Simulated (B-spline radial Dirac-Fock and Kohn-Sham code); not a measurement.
## Core and valence levels of Lr

System: the Lr atom, 1s2 2s2 2p6 3s2 3p6 3d10 4s2 4p6 4d10 4f14 5s2 5p6 5d10 5f14 6s2 6p6 7s1 7p2 (an excited configuration); nuclear rms radius 5.9465 fm (A = 266).

These are calculated numbers from an atomic code on a B-spline grid; the model is relaxed Dirac-Fock hole states (ΔSCF) with Breit and QED corrections and a finite nucleus. Electron correlation is not included. Energies are counted from the vacuum level. Subshells whose hole state is unreliable or did not converge are left out.

All terms are in eV, carry their sign (relaxation lowers the binding energy) and add up to the binding energy; ⟨r⟩ is the mean radius of the orbital in the initial state.

```
  subshell  −ε (Koopmans)  relaxation    Gaunt  retardation      QED  binding energy  ⟨r⟩ (bohr)
    K (1s)       154191.0     -120.43  -796.21        77.61  -385.77        152966.2       0.011
   L1 (2s)        30338.8      -73.34  -103.60         8.48   -69.03         30101.3       0.047
L2 (2p1/2)        29360.0      -80.19  -172.51        14.48    -9.83         29112.0       0.037
L3 (2p3/2)        22523.9      -71.30  -101.48        25.89    -9.92         22367.1       0.049
   M1 (3s)         8023.7      -43.95   -21.73         1.91   -16.08          7943.8       0.123
M2 (3p1/2)         7572.6      -45.92   -35.49         2.34    -2.79          7490.7       0.115
M3 (3p3/2)         5938.2      -40.99   -20.30         5.46    -2.82          5879.5       0.136
M4 (3d3/2)         5245.8      -45.21   -15.62         1.62     0.99          5187.5       0.117
M5 (3d5/2)         4941.4      -43.70   -11.08         1.76     0.28          4888.7       0.123
   N1 (4s)         2227.0      -23.35    -5.38         0.48    -4.45          2194.3       0.265
N2 (4p1/2)         2014.6      -23.68    -8.85         0.54    -0.67          1981.9       0.262
N3 (4p3/2)         1560.1      -21.03    -4.53         1.38    -0.72          1535.2       0.301
N4 (4d3/2)         1228.2      -21.59    -2.83         0.24     0.30          1204.3       0.294
N5 (4d5/2)         1148.5      -20.87    -1.70         0.29     0.12          1126.4       0.305
N6 (4f5/2)          711.5      -22.18    -0.22        -0.11     0.31           689.3       0.287
N7 (4f7/2)          689.3      -21.79     0.30        -0.10     0.23           667.9       0.292
   O1 (5s)          542.9      -11.48    -1.31         0.11    -1.20           529.0       0.540
O2 (5p1/2)          451.7      -11.12    -2.11         0.11    -0.15           438.5       0.555
O3 (5p3/2)          332.4       -9.40    -0.94         0.33    -0.16           322.2       0.635
O4 (5d3/2)          197.6       -8.49    -0.41         0.03     0.09           188.8       0.691
O5 (5d5/2)          179.6       -7.99    -0.16         0.04     0.05           171.5       0.719
O6 (5f5/2)          26.91       -5.63     0.14        -0.04     0.06           21.44       0.958
O7 (5f7/2)          24.00       -5.34     0.21        -0.03     0.05           18.88       0.991
P2 (6p1/2)          57.71       -3.22    -0.32         0.01    -0.02           54.16       1.303
P3 (6p3/2)          37.03       -2.39    -0.10         0.04    -0.01           34.57       1.573
   Q1 (7s)          10.20       -0.50    -0.01         0.00    -0.02            9.67       3.382
 Q2,3 (7p)           4.20       -0.19    -0.01         0.00     0.00            4.01       5.360
```

For the deepest level, K (1s), the Breit terms make up -0.470 % of the binding energy, QED -0.252 % and orbital relaxation -0.079 %.
